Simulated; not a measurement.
Reactions of `[CH3][GeH]1[O][SiH2]1`.

Program: an electronic-structure code. Geometries: PBE0-D4/def2-TZVP. ΔE: electronic, gas phase. CCSD(T)/CBS adds triple-zeta CCSD(T) − MP2 to the extrapolated MP2 energy (def2 sets, frozen cores). This one scheme is used for every species, atoms too. Functionals use def2-TZVPP. B3LYP here is the variant with VWN-RPA as its local correlation; programs differ in this. No spin–orbit coupling; open shells (•) take unrestricted orbitals. Spin–orbit coupling would lower the free atoms: a little for C, O, Si; clearly for Ge. def2 core potentials past Kr. For Ge, Sb outer-core shells are correlated without core-valence functions, so the limit isn't a true one: a few kJ/mol of doubt a bond, and 10 to 20 or more in all where bonds break to atoms. Scalar relativity is left out up to krypton. Each species was taken in one conformer, which may not be the lowest.

| reaction | B3LYP-D4 (kcal/mol) | r2SCAN-D4 (kcal/mol) |
| --- | --- | --- |
| `[CH3][GeH]1[O][SiH2]1` → `O[CH]1[SiH2][GeH2]1` | 54.6 | 55.0 |
| `[CH3][GeH]1[O][SiH2]1` → `[SiH3][CH]1[O][GeH2]1` | 47.7 | 48.7 |
| `[CH3][GeH]1[O][SiH2]1` + `[SiH3][Sb]([Cl])[Cl]` → `[CH3][Ge]1([Cl])[O][SiH2]1` + `[SiH3][SbH][Cl]` | -2.4 | -3.2 |
| `[CH3][GeH]1[O][SiH2]1` + NH₃ → `[NH2][GeH]1[O][SiH2]1` + CH₄ | -6.2 | -6.1 |
| `[CH3][GeH]1[O][SiH2]1` → C• + Ge• + 6 H• + O• + Si• | 797.1 | 805.2 |
| `[CH3][GeH]1[O][SiH2]1` + H₂ → `[O]1[SiH2][GeH2]1` + CH₄ | -8.1 | -7.3 |
| `[CH3][GeH]1[O][SiH2]1` + `[CH3][Al]([F])[SH]` → `C[S][Al]([CH3])[F]` + `[O]1[SiH2][GeH2]1` | 13.7 | 14.4 |
| `[CH3][GeH]1[O][SiH2]1` → `[OH][GeH]1[CH2][SiH2]1` | 24.8 | 24.2 |
| `[CH3][GeH]1[O][SiH2]1` + `CF` → `F[CH2][GeH]1[O][SiH2]1` + CH₄ | 2.7 | 2.6 |
| `[CH3][GeH]1[O][SiH2]1` + H–F → `[F][GeH]1[O][SiH2]1` + CH₄ | -19.6 | -19.6 |

Question: Give the CCSD(T)/CBS values in the same order. (Best estimate.)

Answer: The calculation gave: 55.2, 47.7, -2.5, -5.3, 805.3, -6.7, 14.9, 23.8, 4.0, -15.9 kcal/mol.

Largest T1 diagnostic: 0.014, for `[SiH3][CH]1[O][GeH2]1`.

Wall-clock times of runs on species here (2 to 11 atoms): PBE0-D4/def2-TZVPP single point (18 runs), 0.05 to 7.5 s each; B3LYP-D4/def2-TZVPP single point (18 runs), 0.1 to 12 s each; PBE0-D4/def2-TZVP relaxation (18 runs), 0.15 to 76 s each; PBE0-D4/def2-TZVP vibrational analysis (13 runs), 0.15 s to 7 min each. They ran on 2 to 4 threads of various AMD EPYC, Arm Neoverse and Intel Xeon processors (where recorded). Some hosts were shared, so the times are rough. The program was a development build.
